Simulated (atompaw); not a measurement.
**Plane-wave convergence, PAW (atompaw) potential for silver (Ag)**

atompaw 4.2.0.5 input, output lines left out:

```
Ag 47
LDA-PW scalarrelativistic loggrid 1500 logderivrange -9 5 351
5 5 4 0 0 0
5 0 1
5 1 0
0 0 0
c
c
c
v
v
c
c
v
v
c
v
3
1.65 1.30 1.35 1.15
n
n
y
1.45
n
y
0.2
n
custom polynom gramschmidtortho sinc
4 0 vpsmatchnc
1.15
1.65
1.65
1.65
1.65
1.65
1.65
```

The pseudo-atom Hamiltonian at the reference potential is diagonalised in spherical Bessel functions j_l(qr) that vanish at 20 bohr, with q² up to the cutoff. All-electron valence levels (Ry): 4s -6.9881, 5s -0.3464, 4p -4.3120, 5p -0.0619, 4d -0.5632.

Task: How do the lowest levels (Ry) of each channel move with the cutoff, and are there ghosts?

Result:

| cutoff (Ry) | s #1 | s #2 | p #1 | p #2 | p #3 | d #1 | f #1 | f #2 | Σ f·Δε (mRy) |
| --- | --- | --- | --- | --- | --- | --- | --- | --- | --- |
| 8 | -6.2335 | -0.2857 | -2.5185 | -0.0171 | 0.0712 | 0.0597 | 0.1125 | 0.2408 | 18558.9 |
| 15 | -6.9139 | -0.3413 | -4.0516 | -0.0533 | 0.0571 | -0.0934 | 0.1125 | 0.2408 | 6413.8 |
| 21 | -6.9802 | -0.3462 | -4.2749 | -0.0605 | 0.0553 | -0.4479 | 0.1125 | 0.2408 | 1391.7 |
| 35 | -6.9834 | -0.3463 | -4.3098 | -0.0618 | 0.0549 | -0.5609 | 0.1125 | 0.2408 | 45.2 |
| 45 | -6.9866 | -0.3464 | -4.3113 | -0.0618 | 0.0549 | -0.5614 | 0.1125 | 0.2408 | 24.6 |
| 60 | -6.9878 | -0.3464 | -4.3119 | -0.0619 | 0.0549 | -0.5629 | 0.1125 | 0.2408 | 3.6 |
| 80 | -6.9879 | -0.3464 | -4.3120 | -0.0619 | 0.0549 | -0.5631 | 0.1125 | 0.2408 | 1.6 |
| 110 | -6.9881 | -0.3464 | -4.3120 | -0.0619 | 0.0549 | -0.5632 | 0.1125 | 0.2408 | 0.2 |
| 400 | -6.9881 | -0.3464 | -4.3120 | -0.0619 | 0.0549 | -0.5632 | 0.1125 | 0.2408 | 0.0 |

Result: no extra level below or beside the all-electron valence levels (s, p, d, f tested); 10 mRy is reached at 55 Ry and 1 mRy at 90 Ry.

Time and hardware: the atompaw run behind this took 3 s of wall time on one thread (processor not recorded).
